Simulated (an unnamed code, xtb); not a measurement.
Species: AlS, charge 0, multiplicity 2. SMILES: [Al][S]

Atoms: Al1, S2. Bonds: Al1-S2.

Optimised bond lengths (Å) and angles (degrees) at several levels: GFN-FF with xtb; GFN2-xTB with xtb; r2SCAN/def2-TZVP with the unnamed code; B3LYP-D3(BJ)/def2-TZVP with the unnamed code; PBE0/def2-TZVP with the unnamed code.

| coordinate | GFN-FF | GFN2-xTB | r2SCAN/def2-TZVP | B3LYP-D3(BJ)/def2-TZVP | PBE0/def2-TZVP |
|---|---|---|---|---|---|
| Al1-S2 | 2.164 | 2.073 | 2.031 | 2.046 | 2.032 |
